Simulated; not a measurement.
Ideal-gas functions of BBrH₃OSi, SMILES `[SiH3]O[B]Br` radical at 400 K and 1 bar, from a frequency run at PBE0-D4/def2-TZVP.

Molar mass 137.83 g/mol, point group Cs (symmetry number 1), electronic degeneracy 2, moments of inertia 42.973, 342.368, 379.342 u Å². Harmonic wavenumbers (cm⁻¹, unscaled): 61, 74, 204, 351, 617, 709, 722, 769, 946, 954, 954, 1424, 2253, 2265, 2274.

Use S(trans) = R[1.5 ln M + 2.5 ln T − 1.1517]; rotational temperatures θ = 24.2544 K / I; S(rot) = R[ln(√π/σ · √(T³/θAθBθC)) + 1.5]; for each mode x = 1.438777 ν̃/T, S = R[x/(eˣ − 1) − ln(1 − e⁻ˣ)] and H = RT x/(eˣ − 1); 1 cm⁻¹ = 0.0119627 kJ/mol; R = 8.31446 J/(mol·K).

**Question.** By hand: the entropy, in J/(mol·K).

**Answer.** Translation 176.4. Rotation: θ = 0.5644, 0.0708, 0.0639 K, giving 116.8. Vibration, mode by mode: 20.94, 19.34, 11.07, 6.91, 3.21, 2.47, 2.38, 2.08, 1.26, 1.23, 1.23, 0.31, 0.02, 0.02, 0.02, in all 72.5. Electronic 5.8. Sum 371.5 J/(mol·K).

**Question.** By hand: H − E and G − E in kJ/mol, counted from the electronic energy.

**Answer.** Zero-point energy ½ × 14577 × 0.0119627 = 87.2; thermal vibration 14.0; translation, rotation and pV give 4 RT = 13.3. H − E = 114.5 kJ/mol, and G − E = 114.5 − 400 × 371.5/1000 = -34.1 kJ/mol.

Vibration gives 20 % of the entropy, 40.3 J/(mol·K) of it from the modes under 150 cm⁻¹: soft modes count most, and the harmonic formula is weakest for them. The sum counts one conformer and one mirror image; others add a mixing term.

Wall-clock times of runs on this molecule (7 atoms): PBE0-D4/def2-TZVP vibrational analysis, 62 s; PBE0-D4/def2-TZVP relaxation, 63 s. They ran on 4 threads of Intel Xeon 6975P-C. The hosts were shared with other jobs. The program was a development build.
